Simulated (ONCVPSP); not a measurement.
Scattering properties, ONCV potential for radium

ONCVPSP 4.0.1 input, shortened (lines: element, Z, core and valence counts, functional; n l f; lmax; l rc ep ncon nbas qcut; lloc lpopt rc5 dvloc0; l nproj debl; icmod fcfact rcfact), PBEsol, scalar-relativistic:

```
  Ra 88.00   13    3  -116133      upf
    1    0    2.00
    2    0    2.00
    2    1    6.00
    3    0    2.00
    3    1    6.00
    3    2   10.00
    4    0    2.00
    4    1    6.00
    4    2   10.00
    4    3   14.00
    5    0    2.00
    5    1    6.00
    5    2   10.00
    6    0    2.00
    6    1    6.00
    7    0    1.00
    2
    0    2.30    0.00    4    8    4.30
    1    2.20    0.00    4    9    4.10
    2    2.20    0.35    4    7    4.60
    2    5    2.20    0.00
    0    3    2.30
    1    3    2.00
    2    0    1.90
    2    0.55    0.95
```

In the d channel the program set the typed energies aside and used 0.050 Ha.

The phase is arctan(r·R′/R) of the radial function R(r), unwrapped; energies in Ha, scanned from -3 to 5 Ha. A pole is an energy at which the radial function vanishes at the test radius. The pseudo phase is shifted by a multiple of π to meet the all-electron one at the reference energy, and phase errors are pseudo minus all-electron; the curves can meet again beyond the range given. Levels narrower than the energy grid can be missing from the lists of poles.

```tsv
channel	radius (bohr)	reference energy (Ha)	poles, all-electron	poles, pseudo	unbroken range about the reference energy with phases within 0.05 rad	phase error 1 Ha above the reference energy (rad)
s	2.34	-0.28	-1.04, 4.32	-1.04, 4.31	the whole range	-0.000
p	2.23	-0.82	0.36	0.36	the whole range	-0.000
d	2.23	0.05	-2.71, 2.17	1.86	-2.2 to 2.2	-0.017
```

Phases in the d channel:

```json
{"E (Ha)": "-2.98", "all-electron": "1.180", "pseudo": "-1.824"}
{"E (Ha)": "-2.54", "all-electron": "-1.752", "pseudo": "-1.856"}
{"E (Ha)": "-2.10", "all-electron": "-1.853", "pseudo": "-1.900"}
{"E (Ha)": "-1.66", "all-electron": "-1.933", "pseudo": "-1.969"}
{"E (Ha)": "-1.22", "all-electron": "-2.055", "pseudo": "-2.087"}
{"E (Ha)": "-0.78", "all-electron": "-2.306", "pseudo": "-2.337"}
{"E (Ha)": "-0.34", "all-electron": "-2.965", "pseudo": "-2.983"}
{"E (Ha)": "0.10", "all-electron": "-3.918", "pseudo": "-3.918"}
{"E (Ha)": "0.54", "all-electron": "-4.341", "pseudo": "-4.349"}
{"E (Ha)": "0.98", "all-electron": "-4.516", "pseudo": "-4.532"}
{"E (Ha)": "1.42", "all-electron": "-4.612", "pseudo": "-4.636"}
{"E (Ha)": "1.86", "all-electron": "-4.676", "pseudo": "-4.712"}
{"E (Ha)": "2.30", "all-electron": "-4.727", "pseudo": "-4.782"}
{"E (Ha)": "2.74", "all-electron": "-4.774", "pseudo": "-4.869"}
{"E (Ha)": "3.18", "all-electron": "-4.826", "pseudo": "-5.024"}
{"E (Ha)": "3.62", "all-electron": "-4.895", "pseudo": "-5.530"}
{"E (Ha)": "4.06", "all-electron": "-5.012", "pseudo": "-7.049"}
{"E (Ha)": "4.50", "all-electron": "-5.297", "pseudo": "-7.526"}
{"E (Ha)": "4.94", "all-electron": "-6.335", "pseudo": "-7.668"}
```

Run time: the ONCVPSP run behind this took 7 s of wall time on one thread (processor not recorded).
